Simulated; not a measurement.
Valence configurations of Fr I (all share [Rn]). Calculated with a radial shooting solver on a logarithmic mesh with Libxc functionals: Dirac Kohn-Sham, PBE, spin-unpolarised, spherical densities, finite nucleus; open shells fill j = l - 1/2 first; Fermi nuclear charge, rms radius 5.6951 fm. Energies are relative to 7s1; eigenvalues in eV.

valence,E (eV),e(5f5/2),e(6d3/2),e(7p1/2),e(7s1/2)
7s1,0.000,-,-,-,-2.170
5f1,3.115,-0.432,-,-,-
6d1,1.876,-,-0.601,-,-
7p1,1.439,-,-,-1.320,-
6d0.5 7s0.5,0.943,-,-0.449,-,-2.326
6d0.5 7p0.5,1.650,-,-0.728,-1.169,-

NIST lists [Rn] 7s1 as the ground configuration; this level of theory agrees among the configurations tried. The energies are those of spherical spin-averaged densities, not of single terms.

Cost: 6 timed runs behind this took 0.2 to 0.25 s of wall time each (median 0.22 s), on one thread (processor not recorded).
